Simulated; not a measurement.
Lr+, 102 electrons, occupied as [Xe] 4f14 5d10 5f14 6s1.75 6p6 7s2 7p0.25 (fractional occupations, a model configuration). Calculated with a radial shooting solver on a logarithmic mesh with Libxc functionals: scalar-relativistic Kohn-Sham, r2SCAN, spin-polarised, spherical densities, finite nucleus; open shells are filled with parallel spins first (spin-orbit coupling, left out, can overturn this in heavy ions); meta-GGA in the generalised Kohn-Sham scheme; Fermi nuclear charge, rms radius 5.95 fm (estimated from 0.836 A^(1/3) + 0.57 fm).

X-ray form factor f0, the Fourier transform of the density (f0(0) = 102):

sin(theta)/lambda (1/angstrom),f0 (electrons)
0.05,100.700
0.1,97.382
0.15,93.066
0.2,88.385
0.25,83.601
0.3,78.870
0.4,70.071
0.5,62.603
0.6,56.465
0.8,47.159
1,40.446
1.25,34.185
1.5,29.193
2,21.378

Cost: the run behind this needed 0.34 s on one thread (processor not recorded).
